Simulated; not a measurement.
Molecule: CH7N2Si, charge 0, multiplicity 2. It need not be the lowest isomer of its formula. 
Geometry from a B3LYP-D3(BJ)/def2-TZVP optimisation:
```xyz
11

C      1.5264    -0.8564     0.2954
Si    -0.0278    -0.0566    -0.4195
N     -1.5089    -0.6880     0.1919
N      0.0189     1.5944     0.1066
H      1.5367    -0.7363     1.3831
H      2.4316    -0.4057    -0.1175
H      1.5477    -1.9228     0.0674
H     -2.0454    -1.3937    -0.2816
H     -2.0058    -0.2606     0.9585
H     -0.7093     2.2329    -0.1760
H      0.9049     2.0719     0.1772
```
Charge 0, spin multiplicity 2.

Quantity: atomisation energy (electronic, to ground-state atoms), in eV. Correlated levels leave the core frozen unless marked. UHF or UKS for open shells. Spin-orbit coupling is left out. No relativistic terms. The coupled-cluster limit lacks core correlation, which all-electron functionals hold. CBS marks a two-point X^-3 extrapolation of the correlation energy; Hartree-Fock from the larger set. [CCSD(T)-MP2]/basis is that difference in the basis named.

```json
[
 {"level": "BLYP-D3(BJ)/def2-TZVPD", "program": "unnamed code + dftd3", "atomisation energy (eV)": "40.26", "minus last row": "0.22"},
 {"level": "BLYP/def2-TZVPD", "program": "unnamed code", "atomisation energy (eV)": "39.79", "minus last row": "-0.25"},
 {"level": "revPBE-D4/def2-TZVPD", "program": "unnamed code + dftd4", "atomisation energy (eV)": "39.88", "minus last row": "-0.16"},
 {"level": "B3LYP/def2-TZVPD", "program": "unnamed code", "atomisation energy (eV)": "39.93", "minus last row": "-0.11"},
 {"level": "PBE0-D4/def2-TZVP", "program": "unnamed code + dftd4", "atomisation energy (eV)": "39.97", "minus last row": "-0.07"},
 {"level": "RI-MP2/aug-cc-pV(Q+d)Z", "program": "unnamed code", "atomisation energy (eV)": "40.07", "minus last row": "0.03"},
 {"level": "CCSD/cc-pV(Q+d)Z", "program": "unnamed code", "atomisation energy (eV)": "38.97", "minus last row": "-1.07"},
 {"level": "CCSD(T)/aug-cc-pV(T+d)Z", "program": "unnamed code", "atomisation energy (eV)": "39.11", "minus last row": "-0.93"},
 {"level": "RI-MP2/CBS(cc-pV(T+d)Z,cc-pV(Q+d)Z)+[CCSD(T)-MP2]/cc-pV(D+d)Z", "program": "unnamed code", "atomisation energy (eV)": "40.06", "minus last row": "0.02"},
 {"level": "CCSD(T)/CBS(cc-pV(T+d)Z,cc-pV(Q+d)Z)", "program": "unnamed code", "atomisation energy (eV)": "40.04", "minus last row": "0.00"}
]
```
